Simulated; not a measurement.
Reactions of `C[SiH](F)F`.

Calculated with an electronic-structure code (gas phase, PBE0-D4/def2-TZVP geometries, no zero-point term in ΔE). CBS: MP2 limit from def2 TZ/QZ plus the TZ coupled-cluster correction, frozen cores. This one scheme is used for every species. No spin–orbit coupling; open shells (•) take unrestricted orbitals. For Se outer-core shells are correlated without core-valence functions, which leaves a few kJ/mol of doubt a bond. Scalar relativity is left out up to krypton. Each species was taken in one conformer, which may not be the lowest.

```json
{"reaction": "`C[SiH](F)F` + `PS` → `CSP` + `F[SiH2]F`", "HF/CBS(def2) (kJ/mol)": "64"}
{"reaction": "`C[SiH](F)F` + `F[C](F)F`• → `C[Si](F)F`• + `FC(F)F`", "HF/CBS(def2) (kJ/mol)": "-28"}
{"reaction": "`C[SiH](F)F` + `C=C[SiH2]S` → `C=C[SiH2]S[SiH](F)F` + CH₄", "HF/CBS(def2) (kJ/mol)": "-52"}
{"reaction": "`C[SiH](F)F` + H₂ → `C[SiH2]F` + H–F", "HF/CBS(def2) (kJ/mol)": "140"}
{"reaction": "`C[SiH](F)F` + `N[SiH](O)O` → `O[SiH](O)N[SiH](F)F` + CH₄", "HF/CBS(def2) (kJ/mol)": "-85"}
{"reaction": "`C[SiH](F)F` + `O[SiH3]` → `F[SiH](F)O[SiH3]` + CH₄", "HF/CBS(def2) (kJ/mol)": "-156"}
{"reaction": "`C[SiH](F)F` + `[CH3]`• → `C[Si](F)F`• + CH₄", "HF/CBS(def2) (kJ/mol)": "-14"}
{"reaction": "`C[SiH](F)F` + H₂Se → `C[SiH](F)[SeH]` + H–F", "HF/CBS(def2) (kJ/mol)": "117"}
{"reaction": "`C[SiH](F)F` + `C=N` → `C[SiH](F)C=N` + H–F", "HF/CBS(def2) (kJ/mol)": "194"}
{"reaction": "`C[SiH](F)F` + `BN` → `BN[SiH](F)F` + CH₄", "HF/CBS(def2) (kJ/mol)": "-66"}
```

Give the CCSD(T)/CBS values in the same order. (An estimate is asked.)

The calculation gave: 65, -48, -65, 138, -79, -135, -42, 86, 163, -58 kJ/mol.

Largest T1 diagnostic: 0.014, for `F[C](F)F`•.

Wall-clock times of runs on species here (2 to 13 atoms): PBE0-D4/def2-TZVP relaxation (24 runs), 0.15 to 48 s each on 2 to 4 threads, plus one NVIDIA H100 GPU for 2 of the runs; PBE0-D4/def2-TZVP vibrational analysis (21 runs), 0.15 s to 3.6 min each on 2 to 4 threads. They ran on various AMD EPYC, Arm Neoverse and Intel Xeon processors (where recorded). Some hosts and some GPUs were shared with other jobs. The program was a development build.
